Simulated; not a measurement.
Wavefunction ladder for CH$_{8}$AlNSi (`N[CH]([AlH2])[SiH3]`)

```xyz
12

N     0.199   -1.517   -0.554
C     0.361   -0.071   -0.388
Al   -1.189    0.926   -1.064
Si    0.472    0.294    1.450
H     1.033   -2.029   -0.292
H    -0.049   -1.783   -1.497
H     1.264    0.363   -0.858
H    -1.295    2.485   -0.784
H    -2.292    0.158   -1.909
H    -0.862    0.138    2.100
H     1.414   -0.651    2.116
H     0.943    1.688    1.680
```

Total charge 0; spin multiplicity 1. The structure was optimised at the PBE0-D4/def2-TZVP level. It is one conformer, not always the lowest. Frozen core, restricted reference. CBS rows extrapolate triple and quadruple zeta; past MP2 they add the triple-zeta difference.

```tsv
basis	HF (Eh)	MP2 corr.
def2-TZVPP	-627.84738	-0.60358
def2-QZVPP	-627.86847	-0.64531
```

(1) Estimate the CCSD correlation energy and the (T) correction in each basis where they were run (hartree).

## Answers

(1) 
| basis | CCSD corr. | (T) |
| --- | --- | --- |
| def2-TZVPP | -0.65719 | -0.02415 |
| CBS(def2) | -0.72984 | as TZ |

Wall-clock times of runs on this molecule (12 atoms): PBE0-D4/def2-TZVPP single point, 3.2 s; MP2/def2-QZVPP single point, 28 s; PBE0-D4/def2-TZVP relaxation, 45 s. They ran on 4 threads of Arm Neoverse V1. The hosts were shared with other jobs. The program was a development build.
